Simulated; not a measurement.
Values are calculated unless marked as measured or tabulated.
Polarisability of the uranium ion U3+, [Rn] 5f3, at imaginary frequency. Level of theory: scalar-relativistic Kohn-Sham, LDA (Slater exchange, Perdew-Wang correlation), spin-polarised, spherical densities, finite nucleus; open shells are filled with parallel spins first (spin-orbit coupling, left out, can overturn this in heavy ions); Fermi nuclear charge, rms radius 5.8571 fm (a radial shooting solver on a logarithmic mesh with Libxc functionals). Response by self-consistent Sternheimer equations with the Hartree and adiabatic LDA kernel, the relativistic mass of each level held fixed and spin-orbit coupling left out.

w (hartree)  alpha1(iw) (bohr^3)
0.00266                    11.41
0.0143                     11.39
0.0360                     11.25
0.0697                     10.88
0.118                      10.23
0.186                      9.428
0.280                      8.628
0.413                      7.791
0.605                      6.754
0.892                      5.405
1.35                       3.835
2.12                       2.343
3.59                       1.195
6.94                      0.4589
17.5                      0.1059

Static values: alpha1 = 11.41 bohr^3 (1.691 angstrom^3; uncoupled 24.10).

Run time: the calculation behind this took 2.3 s (wall time) on one thread (processor not recorded).
